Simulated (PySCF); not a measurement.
Input for PySCF:
```python
from pyscf import gto, scf, dft

mol = gto.Mole()
mol.atom = '''
    C    -1.42721550   -0.34477446   -0.06284575
    O    -0.10832509   -0.80332889    0.05979256
    C     0.88366296    0.03530489   -0.04001311
    O     0.96130834    1.20784457    0.09580546
    H    -1.80525534   -0.41698392   -1.09967017
    H    -2.03450360   -1.08161068    0.49162085
    H    -1.53507051    0.69186288    0.28101196
    H     1.81227857   -0.57257630   -0.30059372
'''
mol.basis = 'aug-cc-pvdz'
mol.charge = 1
mol.spin = 1
mol.verbose = 4
mol.build()

mf = dft.UKS(mol)
mf.xc = 'b3lyp'
mf.kernel()
mf.analyze()
```

Problem. What does this run give for the HOMO energy, <S^2>, number of basis functions, total energy, nuclear repulsion energy?

Solution. 
The HOMO energy comes out as -15.79 eV, the <S^2> is 0.758 and the number of basis functions is 128. The total energy is -228.6879 Eh and the nuclear repulsion energy is 122.4921 Eh.

These values belong to the state on which the SCF converged, which isn't shown to be the lowest.
